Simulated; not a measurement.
Problem. Rg, 111 electrons, occupied as [Hg] 5f14 6p5 6d10 7s1 7d1 (a chosen configuration; the ground configuration is not known). Calculated with a radial shooting solver on a logarithmic mesh with Libxc functionals: Dirac Kohn-Sham, PBEsol, spin-unpolarised, spherical densities, point nucleus; open shells fill j = l - 1/2 first.

Spin-orbit splittings of the eigenvalues, e(l+1/2) - e(l-1/2), with zeta = 2 splitting/(2l+1) and mean radii in bohr:

| shell | occ. | splitting (eV) | zeta (eV) | <r> j=l-1/2 | <r> j=l+1/2 |
|---|---|---|---|---|---|
| 2p | 6 | 10350 | 6901 | 0.03181 | 0.04509 |
| 3p | 6 | 2499 | 1666 | 0.1002 | 0.1239 |
| 3d | 10 | 429.1 | 171.6 | 0.1056 | 0.1121 |
| 4p | 6 | 709.0 | 472.6 | 0.2282 | 0.2717 |
| 4d | 10 | ? | ? | 0.2631 | 0.2747 |
| 4f | 14 | 33.64 | 9.611 | 0.2540 | 0.2594 |
| 5p | 6 | 201.5 | 134.3 | 0.4694 | 0.5553 |
| 5d | 10 | 28.47 | 11.39 | 0.5888 | 0.6147 |
| 5f | 14 | 5.841 | 1.669 | 0.7221 | 0.7397 |
| 6p | 5 | 40.85 | 27.24 | 1.018 | 1.256 |
| 6d | 10 | 3.075 | 1.230 | 1.669 | 1.799 |
| 7p | 0 | 3.336 | 2.224 | 2.946 | 4.058 |
| 7d | 1 | 0.02277 | 0.009109 | 10.38 | 10.63 |

Estimate the 4d splitting.

Solution. 114.8 eV (zeta = 45.93 eV).

Cost: the run behind this took 0.37 s (wall time) on one thread of Arm Neoverse N1. The host was shared, so the time is rough.
